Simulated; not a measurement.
C6H7N, charge -1, doublet (typed; the unrestricted solution is spin-contaminated), geometry from GFN2-xTB (a state made from the parent by changing its charge; the spin is typed, not shown lowest) (a gas-phase anion, which may not be bound at this level). Base run: MP2/STO-3G.

The input:
Input:
```yaml
crystal:
  periodic: [false, false, false]
  atoms:
    - {symbol: N, position_ang: [2.30611278, -0.37368377, 0.31850955]}
    - {symbol: C, position_ang: [0.90316781, -0.14061152, 0.11221571]}
    - {symbol: C, position_ang: [0.35524328, 1.05773136, 0.53014933]}
    - {symbol: C, position_ang: [-1.07583796, 1.26684553, 0.37770631]}
    - {symbol: C, position_ang: [-1.84035512, 0.27071353, -0.19415680]}
    - {symbol: C, position_ang: [-1.29183375, -0.92008430, -0.62417739]}
    - {symbol: C, position_ang: [0.13891277, -1.13258749, -0.47328697]}
    - {symbol: H, position_ang: [2.67176231, -0.99965113, -0.39248319]}
    - {symbol: H, position_ang: [2.82005029, 0.50174578, 0.29534185]}
    - {symbol: H, position_ang: [0.97376850, 1.83035100, 0.97826414]}
    - {symbol: H, position_ang: [-1.51633033, 2.20195286, 0.71122039]}
    - {symbol: H, position_ang: [-2.91550490, 0.43071945, -0.31162941]}
    - {symbol: H, position_ang: [-1.90147736, -1.69761168, -1.07526134]}
    - {symbol: H, position_ang: [0.58915985, -2.06376258, -0.80572037]}
basis:
  gaussian:
    orbitals: STO-3G
total_charge: -1
magnetization: {spin_polarized: true, initial_magnetization: 1}
correlation: {method: mp2}
```

Variants of this job, named by their change:

| change | basis functions | E (Eh) | MP2 correlation (Eh) | core-seconds (rough) | outcome |
|---|---|---|---|---|---|
| base | 42 | -282.34784 | -0.34965 | 1 | converged |
| basis = aug-pcseg-1 | - | - | - | - | cut at the time limit |
| basis = 6-311++G** | - | - | - | - | cut at the time limit |
| basis = 6-311+G(2d,p) | - | - | - | - | cut at the time limit |
| basis = 6-31G | 77 | -286.13752 | -0.61404 | 5 | converged |
| basis = def2-SV(P) | 112 | -286.30731 | -0.90017 | 6 | converged |
| basis = 6-31G* | 119 | -286.54250 | -0.91581 | 9 | converged |
| basis = pc-1 | 133 | -286.53034 | -0.95600 | 10 | converged |
| basis = cc-pVDZ | 133 | -286.62026 | -0.95651 | 8 | converged |
| basis = pcseg-1 | 133 | -286.52674 | -0.95686 | 8 | converged |
| basis = cc-pVTZ | 308 | -286.92028 | -1.17563 | 100 | converged |
| basis = pcseg-2 | 308 | -286.90335 | -1.16252 | 200 | converged |

Totals compare only among sets that treat the same electrons; sets with core potentials leave the core out.

A gas-phase anion may not be bound at this level; its values then depend on the basis.
